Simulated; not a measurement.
Consider the hydrogenolysis of the Sn–N bond: `CC(C)(C)[NH][Sn]([Cl])([Cl])[Cl]` + H₂ → `[Cl][SnH]([Cl])[Cl]` + `CC(C)(C)N`.

Gas-phase electronic energies from the program, PBE0-D4/def2-TZVP geometries. CBS: MP2 limit from def2 TZ/QZ plus the TZ coupled-cluster correction, frozen cores. This one scheme is used for every species. Functionals use def2-TZVPP. def2 core potentials past Kr. For Sn outer-core shells are correlated without core-valence functions, which leaves a few kJ/mol of doubt a bond. Each species was taken in one conformer, which may not be the lowest.

(1) Is it downhill or uphill in electronic energy at CCSD(T)/CBS, and by how much? (Best estimate.)

(2) What do these levels give: PBE-D4, CAM-B3LYP-D4, ωB97M-V, PBE, PBE0, BHLYP, LC-ωPBE, RPA@PBE/def2-TZVPP, HF/def2-SVP, CCSD(T)/def2-SVP, HF/def2-TZVPP, CCSD/CBS(def2)? (Estimate.)

Largest T1 diagnostic among the species: 0.011.

## Answers

(1) The program gave: Nearly level: ΔE = +0.6 kcal/mol.

(2) The program gave: PBE-D4 -1.3, CAM-B3LYP-D4 -3.1, ωB97M-V -2.3, PBE -5.6, PBE0 -6.8, BHLYP -8.8, LC-ωPBE -6.4, RPA@PBE/def2-TZVPP -0.4, HF/def2-SVP -12.3, CCSD(T)/def2-SVP -1.6, HF/def2-TZVPP -11.8, CCSD/CBS(def2) -1.9 kcal/mol.

In def2-TZVPP, CCSD(T) changes the Hartree–Fock value by +11.4 kcal/mol (the triples alone add +2.5 kcal/mol) and MP2 changes it by +14.4 kcal/mol. The D4 term adds +6.7 kcal/mol with B3LYP and +4.0 kcal/mol with PBE0; it sums over pairs of atoms, weighted by their polarisabilities, and B3LYP, whose exchange is more repulsive, gets the larger term.

B3LYP here is the variant with VWN-RPA as its local correlation; programs differ in this.

Wall times of runs on species here (2 to 19 atoms): PBE0-D4/def2-TZVPP single point (4 runs), 0.05 to 6.5 s each on 2 to 6 threads, plus one NVIDIA H100 GPU for one of the runs; PBE0-D4/def2-TZVP vibrational analysis (3 runs), 0.15 s to 5.1 min each on 2 to 4 threads. The processor was Arm Neoverse V2 (where recorded). Some hosts and some GPUs were shared, and the program was a development build.
